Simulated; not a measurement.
The berkelium ion Bk11+ is in [Hg] 5f2 6p4. Method: scalar-relativistic Kohn-Sham, LDA (Slater exchange, Perdew-Wang correlation), spin-polarised, spherical densities, finite nucleus; Fermi nuclear charge, rms radius of each element as measured or else 0.836 A^(1/3) + 0.57 fm; computed with a radial shooting solver on a logarithmic mesh with Libxc functionals. Open shells are filled with parallel spins first. One electron is removed from 5d, 6p, 5f, 6s in turn, with full relaxation. Which removal costs least, and what does each cost?

Answer. 6p 183.80 eV; 5f 191.87 eV; 6s 227.08 eV; 5d 319.84 eV. The 6p electron leaves first.

Timing: 5 timed runs behind this took 0.25 to 0.28 s of wall time each (median 0.27 s), on one thread (processor not recorded).
